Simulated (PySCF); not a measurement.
Molecule: SMILES CC(C)[O][V](=[O])([Cl])[Cl], C3H7Cl2O2V.

Structure with atom numbers: `[CH3:1][CH:2]([CH3:3])[O:4][V:5](=[O:6])([Cl:7])[Cl:8]` (H(Xn): hydrogen on atom n).

Geometry PBE0-D3(BJ)/def2-SVP throughout; GIAO in PySCF 2.14, gas phase, one conformer, non-relativistic; equivalent atoms averaged; functional PBE0.

Problem. How do the absolute shieldings σ depend on the basis set? (ppm; last column core-seconds on shared hosts with different chips, so compare them loosely)

Solution. 
| basis set | functions | C2 | C1/C3 | O6 | O4 | V5 | Cl7/Cl8 | H(C2) | H(C1)/H(C3) | core-s |
| --- | --- | --- | --- | --- | --- | --- | --- | --- | --- | --- |
| STO-3G | 68 | 167.2 | 211.2 | -360.8 | 116.4 | 598.5 | 997.5 | 29.59 | 31.01 | 9.3 |
| pcSseg-0 | 112 | 100.2 | 164.1 | -1055.3 | -302.0 | -1750.8 | 213.7 | 28.07 | 30.68 | 12 |
| 6-31G | 112 | 111.9 | 172.7 | -913.7 | -270.8 | -1600.7 | 252.7 | 27.69 | 30.66 | 19 |
| 6-31G* | 154 | 109.6 | 168.6 | -865.2 | -244.2 | -1533.6 | 318.4 | 27.43 | 30.34 | 27 |
| def2-SVP | 172 | 108.9 | 168.8 | -903.0 | -247.8 | -1656.4 | 293.5 | 27.02 | 29.77 | 28 |
| cc-pVDZ | 184 | 108.9 | 170.2 | -894.1 | -256.6 | -1759.2 | 344.7 | 26.85 | 29.68 | 29 |
| pcSseg-1 | 213 | 93.6 | 157.5 | -991.6 | -301.8 | -1801.9 | 267.6 | 26.83 | 29.53 | 38 |
| aug-cc-pVDZ | 291 | 107.6 | 169.7 | -868.9 | -241.2 | -1725.4 | 366.0 | 26.74 | 29.60 | 58 |
| def2-TZVP | 316 | 95.9 | 160.2 | -949.7 | -275.7 | -1699.9 | 303.5 | 26.95 | 29.77 | 57 |

Problem. Which nucleus moves most, in ppm?

Solution. V5 (V bonded to 2 Cl, 2 O): from -1801.9 ppm with pcSseg-1 to 598.5 ppm with STO-3G. The smallest spread is 1.48 ppm, at H(C1)/H(C3). Proton shifts span only some 12 ppm, so a few tenths of a ppm matter as much there as several ppm in carbon.

Problem. Taking the largest basis, def2-TZVP (316 functions), as the yardstick, rank the others by their worst heavy-atom deviation.

Solution. def2-SVP 46.7 ppm (172 functions), cc-pVDZ 59.3 ppm (184 functions), aug-cc-pVDZ 80.8 ppm (291 functions), 6-31G 99.2 ppm (112 functions), pcSseg-1 102.0 ppm (213 functions), pcSseg-0 105.6 ppm (112 functions), 6-31G* 166.3 ppm (154 functions), STO-3G 2298.4 ppm (68 functions).

A small basis that lands close on one nucleus may do so by chance; judge by the trend and by all nuclei.
